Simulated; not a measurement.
Reactions of BCl2H6NSi2, SMILES `[SiH3]N([SiH3])B(Cl)Cl`.

Gas-phase electronic energies from the program, PBE0-D4/def2-TZVP geometries. CCSD(T)/CBS is the MP2 limit (def2-TZVPP, def2-QZVPP) plus CCSD(T) − MP2 in def2-TZVPP, frozen cores. This one scheme is used for every species, atoms too. For atomizations the MP2-based limit and the directly extrapolated one differ by several kJ/mol either way, and by 10 to 25 for some Ge, Se and Sn compounds, so smaller differences from it don't rank the levels. Functionals use def2-TZVPP. No spin–orbit coupling; open shells (•) take unrestricted orbitals. Spin–orbit coupling would lower the free atoms: a little for B, Cl, Si. Scalar relativity is left out up to krypton. Each species was taken in one conformer, which may not be the lowest.

```
                                                                                 reaction  PBE0-D4 (eV)  CCSD(T)/CBS(def2) (eV)
                            `[SiH3]N([SiH3])B(Cl)Cl` + H₂O → `OB(Cl)Cl` + `[SiH3]N[SiH3]`         -0.18                   -0.12
                           `[SiH3]N([SiH3])B(Cl)Cl` + CH₄ → `CB(Cl)N([SiH3])[SiH3]` + HCl          0.84                    0.84
                            `[SiH3]N([SiH3])B(Cl)Cl` + H₂S → `SB(Cl)Cl` + `[SiH3]N[SiH3]`          0.41                    0.47
                     `[SiH3]N([SiH3])B(Cl)Cl` + HCl → boron trichloride + `[SiH3]N[SiH3]`          0.37                    0.43
                               `[SiH3]N([SiH3])B(Cl)Cl` + H₂ → `[SiH3]N([SiH3])BCl` + HCl          0.59                    0.57
                                `[SiH3]N([SiH3])B(Cl)Cl` + H₂ → `ClBCl` + `[SiH3]N[SiH3]`          0.95                    0.97
                               `[SiH3]N([SiH3])B(Cl)Cl` → `Cl[B]Cl`• + `[SiH3][N][SiH3]`•          5.87                    6.12
                                `[SiH3]N([SiH3])B(Cl)Cl` → B• + 2 Cl• + 6 H• + N• + 2 Si•         41.85                   41.98
                      `[SiH3]N([SiH3])B(Cl)Cl` + ethanol → `CCOB(Cl)Cl` + `[SiH3]N[SiH3]`         -0.25                   -0.26
`[SiH3]N([SiH3])B(Cl)Cl` + `[F][Zn][Cl]` → boron trichloride + `[F][Zn][N]([SiH3])[SiH3]`          1.31                    1.35
```

Largest T1 diagnostic: 0.018, for `[SiH3][N][SiH3]`•.

Wall-clock times of runs on species here (2 to 15 atoms): PBE0-D4/def2-TZVPP single point (19 runs), 0.05 to 39 s each on 2 to 4 threads, plus one NVIDIA H100 GPU for one of the runs; CCSD(T)/def2-TZVPP single point (17 runs), 0.1 s to 12 min each on 2 to 4 threads, plus one NVIDIA H100 GPU for 4 of the runs; PBE0-D4/def2-TZVP relaxation (19 runs), 0.15 to 92 s each on 2 to 4 threads, plus one NVIDIA H100 GPU for 2 of the runs; PBE0-D4/def2-TZVP vibrational analysis (18 runs), 0.15 s to 5.3 min each on 2 to 4 threads, plus one NVIDIA H100 GPU for one of the runs. They ran on various AMD EPYC, Arm Neoverse and Intel Xeon processors (where recorded). Some hosts and some GPUs were shared, so the times are rough. The program was a development build.
